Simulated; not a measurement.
Values are calculated unless marked as measured or tabulated.
All-electron atom: Np in [Rn] 5f4.5 6d0.5 7s2 (fractional occupations, a model configuration).

Level of theory: non-relativistic Kohn-Sham, TPSS, spin-unpolarised, spherical densities, point nucleus; meta-GGA in the generalised Kohn-Sham scheme; relativity is left out, which matters for an element this heavy (a radial shooting solver on a logarithmic mesh with Libxc functionals).

Energy parts (eV):
total: -716614.31
kinetic: 716471.28
electron-nucleus: -1700033.79
Hartree: 278986.19
exchange-correlation: -12037.98

Orbitals (lengths in bohr, moments of r in powers of bohr; r(max) is where P^2 peaks; r(90%) holds 90 % of the orbital's charge):
orbital  occ.  eigenvalue (eV)   r(max)  r(90%)      <r^2>       <r^4>
1s          2        -102788.8  0.01080  0.0289  0.0003529   3.135e-07
2s          2        -17859.71  0.05837   0.104   0.005416  0.00004900
2p          6        -17280.64  0.04519  0.0924   0.003977  0.00003037
3s          2        -4514.240   0.1576   0.246    0.03258    0.001571
3p          6        -4231.221   0.1477   0.238    0.02972    0.001362
3d         10        -3704.424   0.1151   0.214    0.02247   0.0008685
4s          2        -1144.278   0.3433   0.512     0.1459     0.03013
4p          6        -1013.038   0.3400   0.517     0.1463     0.03098
4d         10        -768.9638   0.3274   0.524     0.1451     0.03213
4f         14        -431.2109   0.2777   0.527     0.1361     0.03257
5s          2        -248.5649   0.7057    1.05     0.6166      0.5310
5p          6        -197.6093   0.7269    1.10     0.6725      0.6436
5d         10        -108.6093   0.7793    1.25     0.8399       1.062
5f        4.5          -9.1090   0.9645    2.04      1.996       8.595
6s          2         -35.9229    1.524    2.38      3.135       14.16
6p          6         -21.9892    1.669    2.72      4.007       24.16
6d        0.5          -3.2291    2.271    4.89      11.25       250.4
7s          2          -3.3203    4.187    6.96      25.89        1020

The highest occupied level is 6d at -3.229 eV. The density falls to 0.001 e/bohr^3 at r = 5.62 bohr. The electron density at the nucleus is 5.809e+05 e/bohr^3. Summed over all electrons, <r^2> = 115.4 bohr^2, which gives a Langevin (diamagnetic) susceptibility term of -91.4 x 10^-6 cm^3/mol. Virial ratio -V/T = 2.00020.

Time and hardware: the calculation behind this took 0.1 s (wall time) on one thread (processor not recorded).
